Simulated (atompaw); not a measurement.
## phosphorus (P): PAW (atompaw) pseudisation with LDA (PW92), scalar-relativistic reference atom.

The input file (atompaw 4.2.0.5):

```
P 15
LDA-PW scalarrelativistic loggrid 1500 logderivrange -3 5 201
3 3 0 0 0 0
3 1 3
0 0 0
c
c
v
c
v
1
1.80 1.60 1.55 1.80
y
-0.35
n
y
2.9
n
bloechl sinc
bessel
PWSCFOUT
UPFDX 0.0125d0 UPFXMIN -7.d0 UPFZMESH 15.d0
END
```

Command:

```bash
atompaw < P.input > P.log
```

Output (summary file):

```
[... start of the log left out ...]
 Completed calculations for P (SC)

 Exchange-correlation type: LDA, Perdew-Wang correlation

 Radial integration grid is logarithmic
 r0 =   5.3031253E-04 h =   7.9546880E-03   n =      1500 rmax =   8.0000000E+01

 Scalar relativistic calculation

 SCatom converged in   1 iterations
   nz     =  15.00
   delta  =       3.145853800764E-17

 Valence Electron Orbital energies:
  n  l      occupancy      energy
   3  0      2.0000000E+00 -1.0301975E+00
   3  1      3.0000000E+00 -4.1135422E-01

 Total energy
   Total                    :     -681.57707892030896
   Valence                  :      -52.82387543871084

 PAW parameters:
       lmax =            1
         rc =    1.8135920031393558
        irc =         1024
   rc_shape =    1.6095458087946815
    rc_vloc =    1.5591216668406103
    rc_core =    1.8135920031393558

iter nodes cp cpmin cpmax 999 1 2.7348384E+01 -1.0000000E+02 2.8238116E+01
iter nodes del 999 1 2.6605265838602037
bsolv iter cp 1000 28.021629219413207
iter nodes cp cpmin cpmax 1000 1 2.8021629E+01 -1.0000000E+02 2.8238116E+01
iter nodes del 1000 1 0.96207665192807956
terminating projector 1000
```

The run stopped because the iteration for the Blöchl projector did not settle.

The run took about 1.5 s on one core of a shared server CPU.
